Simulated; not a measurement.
Starting geometry of a relaxation: [HO2]− (intended: bonds O1–O2, O2–H3), all coordinates scaled by 0.88.

```xyz
3

O      0.9205    -0.2189     0.0207
O     -0.1830     0.4295    -0.0003
H     -0.7375    -0.2107    -0.0204
```
Charge -1, spin multiplicity 1.

Problem. What does the optimisation end at, by PBE-D3(BJ)/def2-TZVPD, restricted?

Solution. After 7 energy evaluations the energy has fallen by 134.1 kJ/mol and the intended bonds are there. The end point (Cs): minimum.

Final geometry:
```xyz
3

O      1.0763    -0.2648     0.0241
O     -0.2303     0.5091    -0.0007
H     -0.8460    -0.2445    -0.0234
```

Bonds are judged by distance (1.2 times the sum of covalent radii, 1.32 for bridging hydrogen, 1.5 where pieces are held stiffly; atoms across a flat four-ring of two O, N, S or halogen bridges, and doubly bridged s-block atoms, are not joined).
